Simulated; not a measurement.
Consider the ligand exchange at the Si–C bond: `S[SiH2][CH2][GeH3]` + `BNC` → `BN(C)[SiH2]S` + `[CH3][GeH3]`.

Program: an electronic-structure code. Geometries: PBE0-D4/def2-TZVP. ΔE: electronic, gas phase. CBS: MP2 limit from def2 TZ/QZ plus the TZ coupled-cluster correction, frozen cores. Functionals use def2-TZVPP. B3LYP here is the variant with VWN-RPA as its local correlation; programs differ in this. For Ge outer-core shells are correlated without core-valence functions, which leaves a few kJ/mol of doubt a bond. Scalar relativity is left out up to krypton. One conformer a species, not always the lowest.

```
             level  ΔE (kJ/mol)  difference from CCSD(T)/CBS
            PBE-D4        -23.5                          5.9
         r2SCAN-D4        -28.8                          0.6
           PBE0-D4        -24.4                          5.0
          B3LYP-D4        -30.3                         -0.9
           ωB97X-V        -29.0                          0.4
           ωB97M-V        -29.0                          0.4
            B2PLYP        -31.5                         -2.1
               PBE        -23.0                          6.4
            r2SCAN        -28.6                          0.8
              PBE0        -24.2                          5.2
             B3LYP        -29.7                         -0.3
     HF/def2-TZVPP        -34.2                         -4.8
    MP2/def2-TZVPP        -32.2                         -2.8
SCS-MP2/def2-TZVPP        -32.9                         -3.5
   CCSD/def2-TZVPP        -30.9                         -1.5
CCSD(T)/def2-TZVPP        -30.9                         -1.5
     HF/def2-QZVPP        -35.1                         -5.7
    MP2/def2-QZVPP        -31.6                         -2.2
SCS-MP2/def2-QZVPP        -32.4                         -3.0
      HF/CBS(def2)        -35.2                         -5.8
     MP2/CBS(def2)        -30.7                         -1.3
    CCSD/CBS(def2)        -29.4                          0.0
       CCSD(T)/CBS        -29.4                            0
```

Largest T1 diagnostic among the species: 0.012.

CCSD(T)/CBS has its own doubt, a few kJ/mol and more with outer-core shells, so smaller differences from it don't rank the levels.

Wall times of runs on species here (8 to 13 atoms): PBE-D4/def2-TZVPP single point (4 runs), 0.9 to 3.6 s each; r2SCAN-D4/def2-TZVPP single point (4 runs), 1.5 to 7 s each; B97M-V/def2-TZVPP single point (3 runs), 2.5 to 8 s each; wB97M-V/def2-TZVPP single point (4 runs), 3 to 17 s each; MP2/def2-QZVPP single point (4 runs), 4.6 to 45 s each; PBE0-D4/def2-TZVP vibrational analysis (3 runs), 28 s to 2.8 min each. They ran on 2 to 4 threads of various Arm Neoverse and Intel Xeon processors (where recorded). Some hosts were shared, and the program was a development build.
